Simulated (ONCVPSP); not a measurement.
PBE ONCV dataset for lead (Pb), scalar-relativistic all-electron reference.

* Element: Pb (Z = 82)
* Generator: ONCVPSP 4.0.1
* Type: optimised norm-conserving Vanderbilt (ONCV)
* Functional: PBE
* Relativity: scalar-relativistic
* Frozen core: [Xe] 4f14
* Valence charge: 14
* Reference configuration: 5d10 6s2 6p2
* Partial waves: 6s: rc 2.00 bohr, ncon 3, nbas 7, qcut 4.1 1/bohr, 1 projector; 6p: rc 2.35 bohr, ncon 3, nbas 6, qcut 3.4 1/bohr, 2 projectors, debl 2.2 Ha; 5d: rc 1.55 bohr, ncon 3, nbas 7, qcut 8.6 1/bohr, 2 projectors, debl 2.9 Ha
* Local potential: polynomial inside 1.40 bohr (lpopt 5, dvloc0 1 Ha)
* Core correction: none

Task: Does the generator finish with these settings?

Result: No. ONCVPSP 4.0.1 stopped with "ERROR pspot: first pseudo wave function has node, program will stop": the optimised pseudo-wave of the first projector has a node, so the radial equation cannot be inverted for a potential. It happened in the s channel.

Cost: the ONCVPSP run behind this lasted 0.26 s of wall time on one thread (processor not recorded).
